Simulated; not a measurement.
Cost against result

The pair of C₂H₂ (SMILES C#C, atoms 1–4) and SiH₄O (SMILES [SiH3]O, atoms 5–10), both closed shells, in one local arrangement (a lower one may exist), relaxed at PBE0-D4/def2-TZVP:

```xyz
10
angstrom
C 0.9298 -0.0231 -2.1831
C -0.2547 -0.0395 -2.3589
H 1.9833 -0.0090 -2.0288
H -1.3076 -0.0546 -2.5168
Si -0.1671 -0.0903 1.1305
O -0.4079 -0.1855 2.7615
H 1.0899 0.6432 0.8187
H -0.0810 -1.4912 0.6647
H -1.2965 0.6144 0.4646
H -0.4883 0.6356 3.2474
```

Interaction energies are counterpoise-corrected; the time is that of the whole pair.

Basis: as named in each row; cores frozen in the correlated methods. B3LYP uses VWN-RPA correlation. Extrapolation: Hartree–Fock as exp(−7.88 √X), correlation as X^−2.97.

Times are rough, for one single point on 4 threads of a shared host (Arm Neoverse V2).

The estimate by CCSD(T) at an estimated basis limit (MP2 extrapolated from triple and quadruple zeta, plus CCSD(T) − MP2 in triple zeta) is -1.75 kcal/mol.

```tsv
method	basis	time (s)	interaction energy (kcal/mol)	method less estimate
HF	STO-3G	under 1	1.62	3.36
PBE-D4	STO-3G	under 1	-0.29	1.45
SPW92	def2-SVP	under 1	-3.14	-1.39
PBE-D4	def2-SVP	under 1	-2.06	-0.31
B3LYP-D4	6-31G	under 1	-1.62	0.13
PBE0-D4	def2-SVP	under 1	-1.98	-0.23
CCSD(T)	def2-SVP	2	-0.28	1.46
PBE-D4	def2-TZVPPD	2	-2.13	-0.38
revPBE-D4	def2-TZVPPD	2	-1.84	-0.09
wB97M-V	def2-SVP	2	-1.82	-0.07
BLYP-D4	def2-TZVPPD	2	-1.65	0.10
HSE06-D4	def2-TZVPPD	2	-1.98	-0.24
PBE0-D4	def2-TZVPPD	3	-2.01	-0.26
B3LYP-D4	def2-TZVPPD	3	-1.77	-0.02
r2SCAN-D4	def2-TZVPPD	4	-1.89	-0.15
B2PLYP	def2-TZVPPD	6	-0.53	1.22
wB97X-V	def2-TZVPPD	6	-1.81	-0.06
B97M-V	def2-TZVPPD	8	-1.93	-0.18
wB97M-V	def2-TZVPPD	8	-1.95	-0.20
MP2	def2-QZVPPD	16	-1.80	-0.05
CCSD(T)	def2-TZVPPD	110	-1.40	0.35
```

The T1 diagnostic stays at or below 0.014.
